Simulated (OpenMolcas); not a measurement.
Co2+ (d7) in a complex was computed by SS-CASPT2, IPEA 0.25 Eh, imaginary shift 0.1 Eh with the d shell active (OpenMolcas, ANO-RCC-VDZP on the metal). Its lowest spin-free states, and all those of the highest spin:

```json
{"2S+1": "4", "Degeneracy": "1", "E (cm-1)": "0"}
{"2S+1": "4", "Degeneracy": "3", "E (cm-1)": "5200"}
{"2S+1": "4", "Degeneracy": "3", "E (cm-1)": "9030"}
{"2S+1": "2", "Degeneracy": "2", "E (cm-1)": "16820"}
{"2S+1": "2", "Degeneracy": "3", "E (cm-1)": "17070"}
{"2S+1": "2", "Degeneracy": "1", "E (cm-1)": "18660"}
{"2S+1": "2", "Degeneracy": "3", "E (cm-1)": "20120"}
{"2S+1": "4", "Degeneracy": "3", "E (cm-1)": "20350"}
{"2S+1": "2", "Degeneracy": "3", "E (cm-1)": "23030"}
{"2S+1": "2", "Degeneracy": "3", "E (cm-1)": "23050"}
{"2S+1": "2", "Degeneracy": "2", "E (cm-1)": "24960"}
{"2S+1": "2", "Degeneracy": "3", "E (cm-1)": "26210"}
```

**Question.** Is the site octahedral, tetrahedral or cube-like, axial, or of lower symmetry?

**Answer.** The states with 2S+1 = 4 have orbital degeneracies 1, 3, 3, 3. Threefold states need a cubic site. For d7 at this spin an octahedron puts the threefold T1 below the threefold T2 and a tetrahedron or cube puts the single A2 below the threefold T2, so the site is a tetrahedron or a cube, which this pattern cannot tell apart. The first gap at this spin, 5200 cm-1, is |10Dq| in ligand-field theory. The run had Co2+ with 4 ligands (hydrogen cyanide (N-bound)) in tetrahedral coordination (Td) at 1.96 Å. Ligand basis ANO-RCC-VDZP.

Roots that are degenerate in the reference are averaged as groups; the widest CASPT2 spread within a group is 460 cm-1 (the 3-fold group of multiplicity 2 near 29700 cm-1 above the lowest state of its run). Shifts and gaps below about the spread of the groups concerned are not significant. Over all roots computed the reference weight is 0.64 to 0.66; a low but even weight reflects the number of correlated electrons. A single d shell leaves out the double-shell effect, which counts most for late 3d ions, where the CASPT2 field can be off either way by tens of per cent. Ligand-to-metal charge-transfer states are missing. These CASPT2 states fit no ligand-field parameters well, so their order and spin gaps are uncertain. For late 3d ions with one d shell CASPT2 can put B and the spin-flip bands somewhat low as well as high. With one d shell and no ligand orbital active, 10Dq can be off by tens of per cent for divalent 3d ions, low with halides held by bare charges and at times high in hosts, and the orbital part of g and χT goes as 1/10Dq. No π* orbital is active, which lowers the field, and the bond length is a model value, so 10Dq can be off either way by tens of per cent, and charge-transfer states below the high d-d states are missing. Free-ion shares, where given, are those of the reference states; single-state CASPT2 does not remix them. No measured value stands beside these numbers; the geometry was imposed, not optimised, and the real ion may take another.

Timing: the OpenMolcas run behind this (13 atoms in its input) took 9.5 min on one thread of Intel Xeon 6975P-C (Granite Rapids). Launch command: `OMP_NUM_THREADS=1 MOLCAS_MEM=2457 MOLCAS_PROJECT=a pymolcas a.inp > a.log`. The machine was shared, so the time is rough.
